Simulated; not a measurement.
Isoelectronic series with 82 electrons, all held in the configuration [Hg] 6p2, which need not be the ground one along the series. Calculated with a radial shooting solver on a logarithmic mesh with Libxc functionals: Dirac Kohn-Sham, PBE, spin-unpolarised, spherical densities, finite nucleus; open shells are shared between the two j in proportion to 2j + 1; Fermi nuclear charge, rms radius of each element as measured or else 0.836 A^(1/3) + 0.57 fm. Total energies (hartree) and mean radii <r> (bohr):

ion    E (hartree)  6p3/2   6p1/2   6s1/2
Pb     -20922.6397  3.540   3.022   2.315
At3+   -22917.4171  2.320   2.104   1.850
Ra6+   -25030.7043  1.885   1.725   1.576
Pa9+   -27268.0201  1.623   1.488   1.386
Pu12+  -29633.1994  1.439   1.318   1.243
Bk15+  -32135.0284  1.299   1.186   1.130
Fm18+  -34778.5054  1.188   1.081   1.036
Lr21+  -37573.0768  1.096  0.9928  0.9569
Sg24+  -40529.3769  1.019  0.9180  0.8887

Timing: 9 timed runs behind this took 0.22 to 0.24 s of wall time each (median 0.23 s), on one thread (processor not recorded).
